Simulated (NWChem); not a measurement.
|  | SMILES | formula | geometry optimised at |
|---|---|---|---|
| A | [OH][Ga]([F])[F] | GaHOF2 | PBE0/def2-SVP |
| B | [F][Al]([OH])[F] | AlHOF2 | PBE0/def2-SVP |
| C | OB(F)F | BHOF2 | PBE0/def2-SVP |
| D | [GeH2]([CH3])[F] | CH5FGe | PBE0/def2-SVP |

Q: Rank by lowest singlet excitation energy, lowest first, as NWChem gives it at B3LYP/def2-SVPD, TDA. Flexible species stand in one conformer each, which need not be the lowest.

A: A (6.15 eV), B (6.94 eV), D (7.64 eV), C (8.88 eV)
